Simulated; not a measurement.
Task: The berkelium ion Bk8+ is in [Rn] 5f3. All-electron calculation, scalar-relativistic Kohn-Sham, PBEsol, spin-polarised, spherical densities, finite nucleus; Fermi nuclear charge, rms radius of each element as measured or else 0.836 A^(1/3) + 0.57 fm. Program: a radial shooting solver on a logarithmic mesh with Libxc functionals. Open shells are filled with parallel spins first. One electron is removed from 6s, 5f, 6p, 5d in turn, with full relaxation. Which removal costs least, and what does each cost?

Result: 5f 133.41 eV; 6p 134.30 eV; 6s 173.80 eV; 5d 258.55 eV. The 5f electron leaves first.

Timing: 5 timed runs behind this took 0.29 to 0.33 s of wall time each (median 0.32 s), on one thread (processor not recorded).
